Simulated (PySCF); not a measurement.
Spectra and structures to be paired. Method used: PySCF, TDDFT wB97X-D/def2-SVPD, vertical, gas phase, core orbitals frozen in the response. Geometries: GFN2-xTB; one conformer of each isolated species. Triplets are in the Tamm–Dancoff approximation.

A. `C1=CNN=N1`
B. `O=C(O)[C@@H]1O[Si@H](F)O[SiH2]1`
C. `N#CC[Si@@H]([SiH3])[SiH2][SiH3]`

Lowest singlet levels (six at most, fewer where fewer were computed) with oscillator strengths:

1. 6.41 eV (f 0.530); 6.68 eV (f 0.015); 6.90 eV (f 0.082); 7.15 eV (f 0.022); 7.23 eV (f 0.020); 7.29 eV (f 0.006); T1 5.44 eV
2. 5.90 eV (f 0.005); 7.17 eV (f 0.016); 7.58 eV (f 0.128); 7.69 eV (f 0.020); 7.83 eV (f 0.032); 8.02 eV (f 0.024); T1 5.44 eV
3. 5.80 eV (f 0.007); 6.91 eV (f 0.116); 7.26 eV (f 0.003); 7.60 eV (f 0.019); 7.62 eV (f 0.001); 7.65 eV (f 0.014); T1 4.81 eV

**Question.** Which spectrum belongs to which structure?

**Answer.** 1 = C, 2 = B, 3 = A.
- A: S1 at 5.80 eV, HOMO→LUMO (95%); Löwdin shares by element: HOMO (one of a set within 0.03 eV) nitrogen 86%, carbon 10% or more; LUMO nitrogen 63%, carbon 21% or more (atoms not listed hold the other 16%); HOMO -9.64 and LUMO 1.64 eV; point group Cs.
- B: S1 at 5.90 eV, HOMO→LUMO+1 (74%); Löwdin shares by element: HOMO oxygen 59% or more, carbon 21% (atoms not listed hold the other 20%); LUMO silicon 37% or more, hydrogen 21% or more, oxygen 8% or more (atoms not listed hold the other 35%); HOMO -10.13 and LUMO 1.38 eV.
- C: S1 at 6.41 eV, HOMO→LUMO (87%); Löwdin shares by element: HOMO silicon 73% (atoms not listed hold the other 27%); LUMO silicon 74% (atoms not listed hold the other 26%); HOMO -10.12 and LUMO 0.31 eV.
A and B have S1 within 0.11 eV of each other; their strongest listed levels stand at 6.91 eV (f 0.116) and 7.58 eV (f 0.128).

Cost: 3 timed runs behind this (TDDFT wB97X-D/def2-SVPD; inputs of 8 to 18 atoms) needed 9.4 s to 2.4 min of wall time each, on one thread of Arm Neoverse N1 or Arm Neoverse V2. The hosts were shared with other jobs.
